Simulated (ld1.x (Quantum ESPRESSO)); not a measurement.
## Pseudopotential generation for gallium (Ga): PAW, LDA (PZ), fully relativistic.

gallium (Ga), PAW, made with ld1.x (Quantum ESPRESSO) 7.5 (LDA (PZ), fully relativistic). Core [Ne] 3s2, reference 3p6 3d10 4s1.75 4p1.25. Waves: 4s (bound): rcut 1.50, rcutus 1.70 bohr; 4s channel at 1.3 Ry: rcut 1.50, rcutus 1.70 bohr; 3p (bound): rcut 1.05, rcutus 1.35 bohr; 4p (bound): rcut 1.05, rcutus 1.35 bohr; 3d (bound): rcut 1.15, rcutus 1.55 bohr; 3d channel at -0.25 Ry: rcut 1.15, rcutus 1.55 bohr. Local part: all-electron potential smoothed inside 1.05 bohr (lloc = -1). Core correction: Bessel-smoothed model core inside 1.30 bohr. Augmentation charge: PSQ, inside the norm-conserving radii.

Open shells are filled in proportion to 2j + 1 (rel_dist='average').

All-electron outer shells of the reference configuration (LDA (PZ), scalar-relativistic, ld1.x):

```csv
shell,level (eV),outermost node (bohr),outermost maximum (bohr)
2p,-1098.70,–,0.15
3s,-147.93,0.27,0.56
3p,-99.16,0.24,0.56
3d,-19.89,–,0.53
4s,-9.47,0.81,1.87
4p,-2.94,0.87,2.50
```

(1) Is a potential produced?

Results:

(1) No. ld1.x (Quantum ESPRESSO) 7.5 stopped with "find_q: problem finding q": no Bessel wave vectors were found for the pseudised augmentation function at its matching radius.

Cost: the calculation behind this lasted 0.14 s of wall time on one thread (processor not recorded).
